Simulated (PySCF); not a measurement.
The PySCF input:
```python
from pyscf import gto, scf, dft

mol = gto.Mole()
mol.atom = '''
    C    -0.756203   -2.504836   -1.201438
    O    -0.953346   -1.089977   -1.034446
    Ge   -0.329092    0.001185    0.095410
    O    -0.955006    1.579692    0.077854
    C    -1.869008    2.204685   -0.843316
    O     0.284054   -0.642925    1.542560
    C     0.653257   -0.002602    2.775962
    O     1.615208    0.522322   -0.887198
    C     2.886301   -0.117889   -0.700728
    H    -0.717662   -3.025229   -0.245822
    H    -1.618591   -2.847147   -1.773228
    H     0.157738   -2.689507   -1.764019
    H    -2.130869    3.153529   -0.375421
    H    -2.765257    1.603486   -0.985443
    H    -1.391080    2.382536   -1.805200
    H     1.622017    0.485239    2.678034
    H    -0.094508    0.722121    3.093520
    H     0.716613   -0.810062    3.505274
    H     1.749950    1.429698   -1.192064
    H     3.519512    0.464696   -0.031191
    H     2.696338   -1.095087   -0.261441
    H     3.373382   -0.241246   -1.669162
'''
mol.basis = 'sto-3g'
mol.charge = 1
mol.spin = 0
mol.verbose = 3
mol.build()

mf = dft.RKS(mol)
mf.xc = 'b3lyp'
mf = mf.density_fit(auxbasis='def2-universal-jkfit')
mf.kernel()
```

Question: Estimate the number of basis functions that DF-B3LYP/STO-3G (PySCF) returns for this input.

Answer: 71

Question: Estimate the nuclear repulsion energy that DF-B3LYP/STO-3G returns for this input.

Answer: 887.6665 Eh

Question: What is the computed HOMO-LUMO gap (DF-B3LYP/STO-3G)?

Answer: 6.54 eV

Question: What HOMO energy does DF-B3LYP/STO-3G give?

Answer: -9.24 eV

Question: Estimate the Mulliken (on the basis functions themselves) charges in atom order that DF-B3LYP/STO-3G returns for this input.

Answer: C1 -0.13, O2 -0.32, Ge3 1.11, O4 -0.33, C5 -0.13, O6 -0.32, C7 -0.13, O8 -0.26, C9 -0.13, H10 0.10, H11 0.12, H12 0.11, H13 0.12, H14 0.11, H15 0.10, H16 0.10, H17 0.11, H18 0.12, H19 0.28, H20 0.12, H21 0.12, H22 0.12

Question: Predict the total energy from DF-B3LYP/STO-3G.

Answer: -2507.9687 Eh
